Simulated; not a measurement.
Isoelectronic series with 16 electrons, all held in the configuration [Ne] 3s2 3p4, which need not be the ground one along the series. Method: Dirac Kohn-Sham, LDA (Slater exchange, Perdew-Wang correlation), spin-unpolarised, spherical densities, finite nucleus; open shells fill j = l - 1/2 first; Fermi nuclear charge, rms radius of each element as measured or else 0.836 A^(1/3) + 0.57 fm; computed with a radial shooting solver on a logarithmic mesh with Libxc functionals. Total energies (hartree) and orbital eigenvalues (eV):

| ion | E (hartree) | 3p3/2 | 3p1/2 | 3s1/2 | 2p3/2 |
|---|---|---|---|---|---|
| S | -397.83474 | -7.0678 | -7.1538 | -17.2675 | -156.0409 |
| Sc5+ | -754.53981 | -102.9917 | -103.6338 | -125.5914 | -467.7966 |
| Fe10+ | -1231.30539 | -278.4450 | -280.6547 | -314.6516 | -954.5138 |
| Ga15+ | -1829.70788 | -530.8870 | -536.4616 | -582.7236 | -1612.902 |
| Kr20+ | -2552.01739 | -860.0403 | -871.8199 | -930.6481 | -2442.633 |
| Nb25+ | -3401.10289 | -1266.114 | -1288.269 | -1360.042 | -3444.047 |
| Pd30+ | -4380.46772 | -1749.541 | -1787.901 | -1873.078 | -4617.805 |
| Sb35+ | -5494.33742 | -2310.906 | -2373.342 | -2472.474 | -5964.790 |
| Ba40+ | -6747.7559 | -2950.921 | -3047.801 | -3161.537 | -7486.080 |
| Pm45+ | -8146.7417 | -3670.420 | -3815.153 | -3944.251 | -9182.926 |
| Dy50+ | -9698.4081 | -4470.354 | -4680.058 | -4825.373 | -11056.76 |
| Lu55+ | -11411.3623 | -5351.790 | -5648.116 | -5810.648 | -13109.15 |
| Os60+ | -13295.9291 | -6315.914 | -6726.092 | -6906.984 | -15341.84 |
| Tl65+ | -15364.4622 | -7364.033 | -7922.201 | -8122.681 | -17756.74 |
| Rn70+ | -17631.7210 | -8497.579 | -9246.507 | -9467.695 | -20355.88 |
| Pa75+ | -20117.0867 | -9718.086 | -10711.53 | -10954.80 | -23141.38 |
| Cm80+ | -22842.8402 | -11027.24 | -12333.01 | -12598.97 | -26115.53 |
| Md85+ | -25838.7493 | -12426.80 | -14131.17 | -14419.72 | -29280.60 |
| Sg90+ | -29142.1621 | -13918.66 | -16132.51 | -16441.35 | -32638.91 |
| Rg95+ | -32801.6231 | -15504.81 | -18372.65 | -18694.83 | -36192.73 |
| Lv100+ | -36882.5834 | -17187.30 | -20900.87 | -21220.63 | -39944.13 |

Cost: 21 timed runs behind this needed 0.09 to 0.1 s of wall time each (median 0.09 s), on one thread (processor not recorded).
